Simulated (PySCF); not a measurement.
Compound: C5H13GeN.
Structure used (PBE0-D3(BJ)/def2-SVP), in Å, numbered top down from 1:
```xyz
20
C5H13GeN angstrom
N      3.1449    0.6963    0.1557
C      2.1361   -0.2993    0.4898
Ge     0.5882   -0.3499   -0.7357
C     -0.5345    1.2723   -0.6071
C     -1.9605    0.7093   -0.5460
C     -1.9737   -0.5848    0.2747
C     -0.9089   -1.5504   -0.2615
H      3.4980    0.5445   -0.7875
H      2.7383    1.6302    0.1548
H      1.7709   -0.1151    1.5141
H      2.6060   -1.2964    0.5220
H      1.1325   -0.5819   -2.1681
H     -0.2856    1.8029    0.3282
H     -0.3955    1.9830   -1.4342
H     -2.6742    1.4429   -0.1347
H     -2.3073    0.4817   -1.5703
H     -2.9783   -1.0404    0.2725
H     -1.7495   -0.3387    1.3286
H     -1.2633   -2.0629   -1.1705
H     -0.6348   -2.3286    0.4662
```

The calculation used TDDFT B3LYP/def2-SVPD, vertical, gas phase, core orbitals frozen in the response in PySCF 2.14.0, density-fitted response routines. The B3LYP/def2-SVPD calculation is non-relativistic and has no spin–orbit coupling, an omission that weighs most on germanium.

Ground-to-excited transition dipoles (e·a0, same axes as the geometry; the sign carries no meaning), for the states with f of 0.002 or more among the lowest 7:

```json
{"state": "S1", "E (eV)": "5.340", "μx": "0.180", "μy": "0.027", "μz": "0.128"}
{"state": "S2", "E (eV)": "5.753", "μx": "0.118", "μy": "0.056", "μz": "0.048"}
{"state": "S3", "E (eV)": "5.980", "μx": "0.381", "μy": "-0.024", "μz": "0.085"}
{"state": "S4", "E (eV)": "6.243", "μx": "-0.193", "μy": "-0.028", "μz": "-0.377"}
{"state": "S5", "E (eV)": "6.836", "μx": "-0.001", "μy": "-0.097", "μz": "0.105"}
{"state": "S6", "E (eV)": "6.895", "μx": "0.055", "μy": "-0.173", "μz": "-0.009"}
{"state": "S7", "E (eV)": "6.943", "μx": "0.446", "μy": "-0.032", "μz": "0.155"}
```

Problem. What oscillator strength does each state have?

Solution. f = (2/3) ΔE |μ|² with ΔE in hartree (27.2114 eV).

| state | \|μ\|² (au) | \|μ\| (D) | f |
| --- | --- | --- | --- |
| S1 | 0.050 | 0.57 | 0.006 |
| S2 | 0.019 | 0.35 | 0.003 |
| S3 | 0.153 | 1.00 | 0.022 |
| S4 | 0.180 | 1.08 | 0.028 |
| S5 | 0.021 | 0.36 | 0.003 |
| S6 | 0.033 | 0.46 | 0.006 |
| S7 | 0.224 | 1.20 | 0.038 |

Problem. Which bond between heavy atoms lies closest to the direction of the S7 transition dipole?

Solution. C2–Ge3, at 20° from it; next C4–C5 at 33°.

Problem. What angle do the transition dipoles of S4 and S7 make?

Solution. |cos θ| = |μa·μb| / (|μa| |μb|) = 0.72, so θ ≈ 44° (taken between 0 and 90°, since the signs are arbitrary).

Problem. What peak molar absorption coefficient would the strongest computed level give as a lone Gaussian band 0.3 eV wide at half height?

Solution. ε(max) = 2.175×10⁸ f / FWHM, with the width in cm⁻¹. S7: 2.175×10⁸ × 0.0382 / 2420 ≈ 3400 L mol⁻¹ cm⁻¹.

The vertical ionisation energy (ΔSCF) is 8.29 eV, 1.34 eV above S7.

On one thread, Arm Neoverse N1 (aarch64), shared host with 64 logical CPUs at a one-minute load of 61, this took 4.3 min and 1.1 GiB of memory at its peak.

One conformer stands for the species.

Without π bonds the low states may be Rydberg-like; a valence basis with one diffuse set may place them up to an eV too high.
